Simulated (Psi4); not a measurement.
## Vertical ionisation from total energies

System: Br₃In (SMILES [Br][In]([Br])[Br]), singlet, at a GFN2-xTB geometry (such geometries of metal compounds can be far from the true shape) (all electrons, no relativity). Level: HF/STO-3G (Psi4 1.11). Sums are taken with unrounded values, so a last digit can differ.

Total energies at one geometry, open shells unrestricted:

| state | E (Eh) |
|---|---|
| charge +0, multiplicity 1 | -13317.12340 |
| charge +1, multiplicity 2 | -13316.81180 |
| charge +0, multiplicity 3 | -13316.87095 |

Question: Work out the vertical ionisation energy, the singlet-triplet gap.

Answer: IP = E(+1) - E(0) = 0.31160 Eh × 27.2114 eV/Eh = 8.48 eV. The triplet lies 0.25245 Eh = 6.87 eV above the singlet. All are values of this method in this basis, for the states on which the SCF converged; none is measured.
